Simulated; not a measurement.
Reactions of CH$_{3}$BrOSn, SMILES `C[O][Sn][Br]`.

Computed with an electronic-structure code on PBE0-D4/def2-TZVP structures; ΔE is electronic, products minus reactants. CBS: MP2 limit from def2 TZ/QZ plus the TZ coupled-cluster correction, frozen cores. This one scheme is used for every species. Functionals use def2-TZVPP. Elements past krypton have def2 core potentials. For Br, Mg, Sn outer-core shells are correlated without core-valence functions, which leaves a few kJ/mol of doubt a bond. Scalar relativity is left out up to krypton. Each species was taken in one conformer, which may not be the lowest.

```tsv
reaction	PBE-D4 (eV)	ωB97M-V (eV)	r2SCAN-D4 (eV)	CCSD/CBS(def2) (eV)	CCSD(T)/CBS(def2) (eV)
`C[O][Sn][Br]` + `[Cl][Mg][Br]` → `[Cl][Sn][Br]` + `C[O][Mg][Br]`	0.25	0.25	0.26	0.22	0.25
`C[O][Sn][Br]` + HBr → `[Br][Sn][Br]` + CH₃OH	-0.72	-0.72	-0.73	-0.75	-0.71
`C[O][Sn][Br]` + `C[SiH2]N` → `[NH2][Sn][Br]` + `CO[SiH2]C`	-0.11	-0.20	-0.17	-0.19	-0.17
`C[O][Sn][Br]` + `CC[SiH](O)F` → `C[O][Sn][OH]` + `CC[SiH](F)Br`	0.93	0.98	0.99	1.01	0.98
`C[O][Sn][Br]` + `CB([SiH3])Cl` → `[CH3][Sn][Br]` + `COB([SiH3])Cl`	-0.29	-0.40	-0.32	-0.38	-0.36
`C[O][Sn][Br]` + H–F → `C[O][Sn][F]` + HBr	0.43	0.38	0.39	0.47	0.47
```

Largest T1 diagnostic: 0.017, for `C[O][Sn][F]`.

Wall times of runs on species here (2 to 12 atoms): PBE-D4/def2-TZVPP single point (18 runs), 0.2 to 5.5 s each; PBE0-D4/def2-TZVP vibrational analysis (16 runs), 1.2 s to 7.9 min each. They ran on 2 to 4 threads of various AMD EPYC and Arm Neoverse processors (where recorded). Some hosts were shared with other jobs. The program was a development build.
